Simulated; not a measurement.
Values are calculated unless marked as measured or tabulated.
Fr61+, 26 electrons, occupied as [Ar] 3d8.

Level of theory: scalar-relativistic Kohn-Sham, LB94 model potential, spin-polarised, spherical densities, finite nucleus; open shells are filled with parallel spins first (spin-orbit coupling, left out, can overturn this in heavy ions); Fermi nuclear charge, rms radius 5.6951 fm (a radial shooting solver on a logarithmic mesh with Libxc functionals).

Energy parts (hartree):
| part | energy |
|---|---|
| kinetic | 24442.0550 |
| electron-nucleus | -48031.4084 |
| Hartree | 3020.6649 |
(The LB94 potential has no energy functional, so no total or exchange-correlation energy is given.)

Orbitals (lengths in bohr, moments of r in powers of bohr; r(90%) holds 90 % of the orbital's charge):
orbital	occ.	eigenvalue (hartree)	r(90%)	<r>
1s up	1	-3882.874	0.0272	0.01478
1s down	1	-3882.886	0.0272	0.01478
2s up	1	-828.9954	0.0964	0.06193
2s down	1	-828.9563	0.0964	0.06191
2p up	3	-724.0223	0.0928	0.05685
2p down	3	-723.9994	0.0927	0.05683
3s up	1	-303.7419	0.228	0.1562
3s down	1	-303.3061	0.228	0.1562
3p up	3	-273.7663	0.235	0.1577
3p down	3	-273.3389	0.235	0.1578
3d up	5	-247.4985	0.217	0.1417
3d down	3	-247.0652	0.218	0.1417
4s up	0	-155.1712	0.426	0.3017
4s down	0	-155.0030	0.426	0.3020
4p up	0	-143.5165	0.442	0.3106
4p down	0	-143.3570	0.443	0.3108

The highest occupied level is 3d down at -6723.0 eV. The density falls to 0.001 e/bohr^3 at r = 0.53 bohr. The spin density at the nucleus is -16.3 e/bohr^3 (1s 14.0, 2s -134.1, 3s 103.7). The electron density at the nucleus is 4.433e+06 e/bohr^3 (large components only).

Cost: the run behind this took 0.26 s of wall time on one thread (processor not recorded).
